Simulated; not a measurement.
Reaction (redistribution): `FC(F)(F)C1=CC(C(F)(F)F)=[O+][Zn-]([Cl])[O]1` + `COB(C)F` → `C[O][Zn][Cl]` + `C[B-]1(F)OC(C(F)(F)F)=CC(C(F)(F)F)=[O+]1`

Program: an electronic-structure code. Geometries: PBE0-D4/def2-TZVP. ΔE: electronic, gas phase. CBS: MP2 limit from def2 TZ/QZ plus the TZ coupled-cluster correction, frozen cores. Functionals use def2-TZVPP. Scalar relativity is left out up to krypton. One conformer a species, not always the lowest.

```
             level  ΔE (kJ/mol)  difference from CCSD(T)/CBS
       LDA (SPW92)         83.6                        -26.1
           PBE0-D4        102.1                         -7.6
        r2SCANh-D4        105.1                         -4.6
           ωB97M-V        104.2                         -5.5
              BLYP        100.1                         -9.6
           r2SCANh        105.6                         -4.1
RPA@PBE/def2-TZVPP        100.0                         -9.7
  CCSD(T)/def2-SVP        134.8                         25.1
     HF/def2-TZVPP        144.7                         35.0
    MP2/def2-QZVPP        100.6                         -9.1
       CCSD(T)/CBS        109.7                            0
```

Largest T1 diagnostic among the species: 0.015.

From PBE to PBE0 (25 % exact exchange), in def2-TZVPP and without D4, ΔE moves by +10.8 kJ/mol. At CCSD(T), def2-SVP lies +25.1 kJ/mol from the extrapolated value and def2-TZVPP −4.7 kJ/mol. Leaving LDA and LC-ωPBE aside and taking each functional with its dispersion term where it has one, the values, not all of them listed here, spread over 30.1 kJ/mol, from revPBE-D4 to BHLYP-D4. LDA lies −8.2 kJ/mol from PBE without D4.

CCSD(T)/CBS has its own doubt, a few kJ/mol, so smaller differences from it don't rank the levels.

Wall times of runs on species here (7 to 20 atoms): revPBE-D4/def2-TZVPP single point (4 runs), 1.2 to 3.7 s each on 4 to 11 threads, plus one NVIDIA H100 GPU for 2 of the runs; CCSD(T)/def2-TZVPP single point (2 runs), 1.9 to 2.6 min each on 4 to 11 threads, plus one NVIDIA H100 GPU for one of the runs. They ran on various AMD EPYC and Arm Neoverse processors. The hosts were shared, and the program was a development build.
